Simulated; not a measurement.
`C=N[SiH](C)Cl` + `CCBS` → `C=N[SiH2]Cl` + `CC(C)BS`  (redistribution)

Gas-phase electronic energies from the program, PBE0-D4/def2-TZVP geometries. CCSD(T)/CBS is the MP2 limit (def2-TZVPP, def2-QZVPP) plus CCSD(T) − MP2 in def2-TZVPP, frozen cores. This one scheme is used for every species. DFT in def2-TZVPP. B3LYP here is the variant with VWN-RPA as its local correlation; programs differ in this. One conformer a species, not always the lowest.

| level | ΔE (kcal/mol) | difference from CCSD(T)/CBS |
| --- | --- | --- |
| PBE-D4 | 13.7 | 0.6 |
| r2SCAN-D4 | 14.3 | 1.2 |
| PBE0-D4 | 13.8 | 0.7 |
| B3LYP-D4 | 13.6 | 0.5 |
| ωB97X-V | 13.2 | 0.1 |
| ωB97M-V | 13.9 | 0.8 |
| B2PLYP | 13.5 | 0.4 |
| PBE | 13.9 | 0.8 |
| r2SCAN | 14.4 | 1.3 |
| PBE0 | 14.0 | 0.9 |
| B3LYP | 13.9 | 0.8 |
| HF/def2-TZVPP | 13.1 | 0.0 |
| MP2/def2-TZVPP | 12.8 | -0.3 |
| SCS-MP2/def2-TZVPP | 12.3 | -0.8 |
| CCSD/def2-TZVPP | 12.7 | -0.4 |
| CCSD(T)/def2-TZVPP | 12.6 | -0.5 |
| HF/def2-QZVPP | 13.1 | 0.0 |
| MP2/def2-QZVPP | 13.1 | 0.0 |
| SCS-MP2/def2-QZVPP | 12.6 | -0.5 |
| HF/CBS(def2) | 13.1 | 0.0 |
| MP2/CBS(def2) | 13.3 | 0.2 |
| CCSD/CBS(def2) | 13.2 | 0.1 |
| CCSD(T)/CBS | 13.1 | 0 |

Largest T1 diagnostic among the species: 0.012.

CCSD(T)/CBS has its own doubt, a few kJ/mol and more with outer-core shells, so smaller differences from it don't rank the levels.

Wall times of runs on species here (8 to 14 atoms): PBE-D4/def2-TZVPP single point (4 runs), 2.2 to 3.7 s each; PBE0-D4/def2-TZVP vibrational analysis (3 runs), 2 to 4.3 min each. They ran on 2 to 4 threads of Arm Neoverse V1 or Arm Neoverse V2 (where recorded). Some hosts were shared, so the times are rough. The program was a development build.
